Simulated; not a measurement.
## Abstraction of F: C2HF3Si + GeH2F → C2HF2Si + GeH2F2

Gas-phase species: C2HF3Si `C#C[Si](F)(F)F`, singlet; GeH2F `[F][GeH2]`, doublet; C2HF2Si `C#C[Si](F)F`, doublet; GeH2F2 (difluorogermane) `[F][GeH2][F]`, singlet. A radical takes F: the energy is the difference in strength between the Si–F bond broken and the Ge–F bond made.

Shapes, held fixed at every level: PBE0-D4/def2-TZVP. Programs: an electronic-structure code. The zero-point and thermal change to 298 K, harmonic and unscaled (PBE0-D4/def2-TZVP), is +0.9 kJ/mol.

Problem. Estimate ΔH(298 K) of this reaction.

Solution. The highest level, CCSD(T)/def2-TZVPP, gives ΔH(298 K) = +135.1 kJ/mol; the levels span +118.7 to +136.8. The column of differences is taken from that level and isn't an error. No measured value is set beside it here. Open shells run unrestricted. Relativity is left out for Ge. Outer-core shells of Ge are correlated, in sets that cover them unevenly.

```csv
level,kind,ΔH(298 K) (kJ/mol),less CCSD(T)/def2-TZVPP
MP2/def2-SVP,perturbation theory,+120.6,-14.5
MP2/def2-TZVPP,perturbation theory,+135.4,+0.3
HF/def2-SVP,Hartree–Fock,+121.8,-13.3
HF/def2-TZVPP,Hartree–Fock,+136.8,+1.7
r2SCAN0-D4/def2-TZVPP,global hybrid,+135.8,+0.7
wB97X-V/def2-TZVPP,range-separated hybrid,+131.5,-3.6
CCSD(T)/def2-SVP,coupled cluster or CI,+118.7,-16.4
CCSD(T)/def2-TZVPP,coupled cluster or CI,+135.1,0.0
```

Cost: 20 timed runs behind this (inputs of 4 to 7 atoms) took 1.3 s to 2.4 min of wall time each (median 6 s), on 2 to 4 threads of Arm Neoverse V1 (where recorded). Among them: CCSD(T)/def2-SVP single point (4 runs), 1.3 to 5.5 s each; CCSD(T)/def2-TZVPP single point (4 runs), 8 s to 2.4 min each. This isn't a like-for-like benchmark. Some hosts were shared, so the times are rough. The program was a development build.
